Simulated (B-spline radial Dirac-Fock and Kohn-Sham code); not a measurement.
How the binding energies of At⁶⁺ add up

System: the At⁶⁺ ion, configuration [Xe] 4f14 5d10 6s1; nuclear rms radius 5.5391 fm (A = 210).

Input of the calculation (task.json; shells as n, l, electrons):

```json
{"items": [{
  "Z": 85,
  "q": 6,
  "cfg": [[1, 0, 2], [2, 0, 2], [2, 1, 6], [3, 0, 2], [3, 1, 6], [3, 2, 10], [4, 0, 2], [4, 1, 6], [4, 2, 10], [4, 3, 14], [5, 0, 2], [5, 1, 6], [5, 2, 10], [6, 0, 1]],
  "A": 210,
  "rrms": 5.5391,
  "do": ["binding"]
}]}
```

Command: `python xray_run.py task.json out`

Method: ΔSCF Dirac-Fock with Breit, self-energy and vacuum polarisation, finite nucleus, configuration average. Computed with a radial B-spline solver. Electron correlation is not included. Energies are counted from the vacuum level. Subshells whose hole state is unreliable or did not converge are left out.

All terms are in eV, carry their sign (relaxation lowers the binding energy) and add up to the binding energy; ⟨r⟩ is the mean radius of the orbital in the initial state.

```tsv
subshell	−ε (Koopmans)	relaxation	Breit	QED	binding energy	⟨r⟩ (bohr)
K	96455.9	-95.30	-365.04	-193.66	95801.8	0.015
L1	17699.7	-56.18	-43.42	-30.49	17569.6	0.064
L2	16993.5	-61.41	-71.86	-1.33	16858.9	0.052
L3	14389.8	-56.70	-40.59	-3.62	14288.9	0.061
M1	4447.0	-30.50	-8.25	-7.16	4401.1	0.165
M2	4129.0	-31.84	-14.06	-0.51	4082.6	0.156
M3	3535.0	-29.25	-7.34	-0.94	3497.5	0.173
M4	3023.1	-32.61	-6.15	0.52	2984.9	0.150
M5	2899.3	-31.72	-3.98	0.20	2863.8	0.155
N1	1142.3	-12.17	-1.76	-1.83	1126.6	0.363
N2	1001.9	-12.13	-3.10	-0.09	986.6	0.363
N3	851.6	-10.72	-1.37	-0.20	839.3	0.397
N4	623.9	-10.75	-0.90	0.15	612.4	0.399
N5	595.6	-10.32	-0.41	0.07	584.9	0.409
N6	297.2	-10.61	0.12	0.12	286.8	0.413
N7	290.5	-10.38	0.32	0.09	280.5	0.419
O2	229.7	-2.51	-0.56	0.00	226.6	0.841
O3	198.9	-2.01	-0.20	-0.03	196.7	0.919
O4	120.7	-1.49	-0.07	0.03	119.1	1.070
O5	116.4	-1.35	0.00	0.02	115.1	1.102
P1	85.46	-0.24	-0.07	-0.08	85.08	1.761
```

For the deepest level, K (1s), the Breit terms make up -0.381 % of the binding energy, QED -0.202 % and orbital relaxation -0.099 %.

Spin-orbit splittings: 2p 2570.0 eV, 3p 585.1 eV, 3d 121.1 eV, 4p 147.3 eV, 4d 27.45 eV, 4f 6.27 eV, 5p 29.92 eV, 5d 4.04 eV.

Going to the tabulated ground configuration of the next ion removes an electron from P1 (6s), computed at 85.08 eV. NIST lists 85.1 ± 2 eV as the ionisation energy of this species (theoretical), +0.02 eV from the computed value, within the stated uncertainty.
